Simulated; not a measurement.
A set of 12 reactions (group exchange), with CCSD(T)/CBS values in kJ/mol:

| reaction | ΔE |
| --- | --- |
| `C[C@H]1[AlH][Si@@H]1C` + SiH₄ → `C[C@@H]1[AlH][Si@H]1[SiH3]` + CH₄ | -23.7 |
| `C[Si@H]1N[C@@H]1[GaH2]` + `[CH3][AlH][O][SiH3]` → `[CH3][AlH][O][SiH2][GaH2]` + `C[SiH]1CN1` | 3.2 |
| `NB(O)CF` + `FCNCF` → `NB(O)NCF` + `FCCF` | -88.6 |
| `N[SiH2][GeH2][NH2]` + `F[SiH3]` → `N[SiH2][SiH2]F` + `[NH2][GeH3]` | 21.9 |
| `C[O][Ge]([CH3])([OH])[Cl]` + SiH₄ → `C[O][Ge]([OH])([SiH3])[Cl]` + CH₄ | -14.1 |
| `C=C[SiH](O)[GeH2][OH]` + CH₄ → `C[SiH](O)[GeH2][OH]` + `C=C` | 16.2 |
| `C=[C](O)[Al]([F])[F]` + `[OH][Zn][O][SiH3]` → `[F][Al]([F])[Zn][O][SiH3]` + `C=C(O)O` | 20.5 |
| `[CH3][SnH]([F])[CH2]Cl` + `F[SiH3]` → `[CH3][SnH]([F])[SiH2]F` + `CCl` | -27.2 |
| `OB(O)[TeH]` + CH₃SH → `SC[TeH]` + `OBO` | 65.4 |
| `C[BH][AlH2]` + `CO[SiH3]` → `CO[SiH2][BH][AlH2]` + CH₄ | 1.8 |
| `C[SiH2]B1N[SiH2]1` + `CF` → `C[SiH2]F` + `CB1N[SiH2]1` | -245.0 |
| `CBC(C)C` + `C=CCC` → `C=CCCC` + `CBCC` | -5.3 |

Computed with an electronic-structure code on PBE0-D4/def2-TZVP structures; ΔE is electronic, products minus reactants. CBS: MP2 limit from def2 TZ/QZ plus the TZ coupled-cluster correction, frozen cores. This one scheme is used for every species. DFT in def2-TZVPP. def2 core potentials past Kr. For Ga, Ge, Sn, Te outer-core shells are correlated without core-valence functions, which leaves a few kJ/mol of doubt a bond. Scalar relativity is left out up to krypton. Each species was taken in one conformer, which may not be the lowest.

(1) Give the mean, mean absolute and largest difference (level minus CCSD(T)/CBS, kJ/mol) for: PBE-D4, PBE0-D4, ωB97X-V, B2PLYP, PBE, r2SCAN, PBE0, HF/def2-TZVPP, MP2/def2-TZVPP, CCSD/def2-TZVPP, CCSD(T)/def2-TZVPP, HF/def2-QZVPP, SCS-MP2/def2-QZVPP, MP2/CBS(def2). (Estimate.)

The largest T1 diagnostic in the set is 0.016, for `[OH][Zn][O][SiH3]` (customary mark 0.02).

CCSD(T)/CBS is a level of theory with its own doubt, and the functionals carry their triple-zeta basis error, so these figures describe this set and don't rank the functionals.

## Answers

(1) Computed: 
```csv
level,mean,mean absolute,largest
PBE-D4,-4.7,10.9,-22.9
PBE0-D4,-4.7,9.0,-26.7
ωB97X-V,-1.5,4.8,-16.6
B2PLYP,-1.1,2.9,-7.8
PBE,-5.3,11.0,-25.2
r2SCAN,-3.3,5.8,-16.7
PBE0,-5.2,9.3,-28.8
HF/def2-TZVPP,-2.9,9.0,-25.2
MP2/def2-TZVPP,3.1,4.9,-9.3
CCSD/def2-TZVPP,0.2,2.2,-4.7
CCSD(T)/def2-TZVPP,1.0,1.5,4.4
HF/def2-QZVPP,-2.8,9.1,-21.5
SCS-MP2/def2-QZVPP,2.3,4.2,8.2
MP2/CBS(def2),2.1,4.8,-13.7
```

Wall-clock times of runs on species here (5 to 16 atoms): PBE-D4/def2-TZVPP single point (43 runs), 0.3 to 17 s each on 2 to 4 threads, plus one NVIDIA H100 GPU for 7 of the runs; wB97X-V/def2-TZVPP single point (43 runs), 0.75 to 28 s each on 2 to 4 threads, plus one NVIDIA H100 GPU for 7 of the runs; CCSD(T)/def2-TZVPP single point (41 runs), 0.55 s to 14 min each on 2 to 4 threads, plus one NVIDIA H100 GPU for 11 of the runs; PBE0-D4/def2-TZVP vibrational analysis (26 runs), 1.7 s to 4.8 min each on 2 to 4 threads, plus one NVIDIA H100 GPU for 3 of the runs. They ran on various AMD EPYC, Arm Neoverse and Intel Xeon processors (where recorded). Some hosts and some GPUs were shared with other jobs. The program was a development build.
